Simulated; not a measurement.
Reactions of BH₅SSeSi, SMILES `SB[SiH2][SeH]`.

Isolated molecules relaxed with PBE0-D4/def2-TZVP; ΔE leaves out vibrations. CBS: MP2 limit from def2 TZ/QZ plus the TZ coupled-cluster correction, frozen cores. This one scheme is used for every species. Functionals use def2-TZVPP. def2 core potentials past Kr. For Br, Se, Te, Zr outer-core shells are correlated without core-valence functions, which leaves a few kJ/mol of doubt a bond. Scalar relativity is left out up to krypton. One conformer a species, not always the lowest. Close contacts that the SMILES don't draw, and that count in the energies: Se···B 2.28 Å in `C#CB[SiH2][SeH]`.

```csv
reaction,PBE-D4 (eV),r2SCAN-D4 (eV),ωB97M-V (eV),MP2/CBS(def2) (eV),CCSD(T)/CBS(def2) (eV)
`SB[SiH2][SeH]` + `CC[SiH3]` → `[SiH3]C[SeH]` + `C[SiH2]BS`,0.65,0.65,0.63,0.66,0.64
`SB[SiH2][SeH]` + `OPS` → `OP[SiH2][SeH]` + `SBS`,-0.62,-0.65,-0.64,-0.65,-0.62
`SB[SiH2][SeH]` + `NS` → `SBS` + `N[SiH2][SeH]`,-2.36,-2.54,-2.50,-2.65,-2.51
`SB[SiH2][SeH]` + H₂Te → `[SeH][SiH2][TeH]` + `BS`,-0.65,-0.70,-0.71,-0.87,-0.74
`SB[SiH2][SeH]` + `CC1=NCO1` → `[SeH]C1=NCO1` + `C[SiH2]BS`,0.92,0.94,0.97,0.99,1.00
`SB[SiH2][SeH]` + HBr → `[SeH][SiH2]Br` + `BS`,-0.94,-1.05,-1.09,-1.16,-1.07
`SB[SiH2][SeH]` + `O[SiH2]C[TeH]` → `O[SiH2]CBS` + `[SeH][SiH2][TeH]`,-1.13,-1.21,-1.21,-1.22,-1.13
`SB[SiH2][SeH]` + `C#[C][Zr]([F])([Cl])[Cl]` → `C#CB[SiH2][SeH]` + `[F][Zr]([SH])([Cl])[Cl]`,-0.43,-0.35,-0.23,-0.34,-0.22
`SB[SiH2][SeH]` + `N=CC[SiH3]` → `N=C[SiH2][SeH]` + `[SiH3]CBS`,-0.30,-0.36,-0.43,-0.44,-0.39
`SB[SiH2][SeH]` + `CC(Cl)Br` → `CC(Br)BS` + `Cl[SiH2][SeH]`,-1.63,-1.77,-1.81,-1.87,-1.78
```

Largest T1 diagnostic: 0.017, for `[F][Zr]([SH])([Cl])[Cl]`.

Wall-clock times of runs on species here (2 to 12 atoms): PBE-D4/def2-TZVPP single point (27 runs), 0.3 to 7.5 s each; r2SCAN-D4/def2-TZVPP single point (27 runs), 0.6 to 8 s each; PBE0-D4/def2-TZVP relaxation (27 runs), 1.4 s to 2.2 min each; PBE0-D4/def2-TZVP vibrational analysis (22 runs), 1.5 s to 3.5 min each. They ran on 2 to 4 threads of various AMD EPYC, Arm Neoverse and Intel Xeon processors (where recorded). Some hosts were shared, so the times are rough. The program was a development build.
